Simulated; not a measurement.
The astatine ion At+, 84 electrons, occupied as [Hg] 6p4.

Method: Dirac Kohn-Sham, PBE, spin-unpolarised, spherical densities, point nucleus; open shells fill j = l - 1/2 first; computed with a radial shooting solver on a logarithmic mesh with Libxc functionals.

Energy parts (hartree):
| part | energy |
|---|---|
| total | -22927.3269 |
| kinetic | 27081.7788 |
| electron-nucleus | -58326.7488 |
| Hartree | 8733.0993 |
| exchange-correlation | -415.4562 |

Orbitals (lengths in bohr, moments of r in powers of bohr; <r^-3> diverges for s and p1/2; r(max) is where P^2 peaks):
orbital  occ.  eigenvalue (hartree)       <r^4>  <r^-3>      <r>    r(max)
1s1/2       2             -3519.364   2.949e-07       -  0.01528  0.009289
2s1/2       2             -637.6438  0.00004160       -  0.06355   0.05453
2p1/2       2             -613.0795  0.00002434       -  0.05196   0.03964
2p3/2       4             -517.5030  0.00004102   26570  0.06126   0.04771
3s1/2       2             -155.7798    0.001493       -   0.1652    0.1535
3p1/2       2             -144.6842    0.001286       -   0.1559    0.1428
3p3/2       4             -123.1373    0.001886    6369   0.1728    0.1590
3d3/2       4             -105.1344    0.001222    1123   0.1498    0.1231
3d5/2       6             -100.6054    0.001368   901.4   0.1549    0.1275
4s1/2       2             -36.92042     0.03192       -   0.3630    0.3439
4p1/2       2             -32.05676     0.03331       -   0.3632    0.3409
4p3/2       4             -26.67603     0.04774    1601   0.3983    0.3733
4d3/2       4             -18.81079     0.05337   258.9   0.4000    0.3632
4d5/2       6             -17.80783     0.05925   202.8   0.4110    0.3729
4f5/2       6              -7.55974     0.07888   46.52   0.4149    0.3255
4f7/2       8              -7.32111     0.08333   43.93   0.4208    0.3298
5s1/2       2              -7.13616      0.6926       -   0.7893    0.7371
5p1/2       2              -5.40078      0.8975       -   0.8349    0.7677
5p3/2       4              -4.30527       1.333   322.3   0.9206    0.8421
5d3/2       4              -1.84306       3.129   38.01    1.102    0.9501
5d5/2       6              -1.69916       3.595   29.13    1.139    0.9779
6s1/2       2              -1.00559       26.06       -    1.929     1.709
6p1/2       2              -0.61058       54.35       -    2.280     1.956
6p3/2       2              -0.48878       89.62   34.32    2.581     2.203

The highest occupied level is 6p3/2 at -13.300 eV. For comparison, the ionisation energy in NIST's Atomic Spectra Database is 17.88 eV (semi-empirical). In exact Kohn-Sham theory the highest level is minus the ionisation energy, but local and semilocal functionals leave it too shallow, through self-interaction and a potential that decays too fast; potentials with the right tail come closer. Summed over all electrons, <r^2> = 63.26 bohr^2, which gives a Langevin (diamagnetic) susceptibility term of -50.1 x 10^-6 cm^3/mol.

Beside tabulated values, note that spin-unpolarised runs miss the spin-polarisation part of the exchange energy of open shells.

The run behind this took 0.24 s on one thread (processor not recorded).
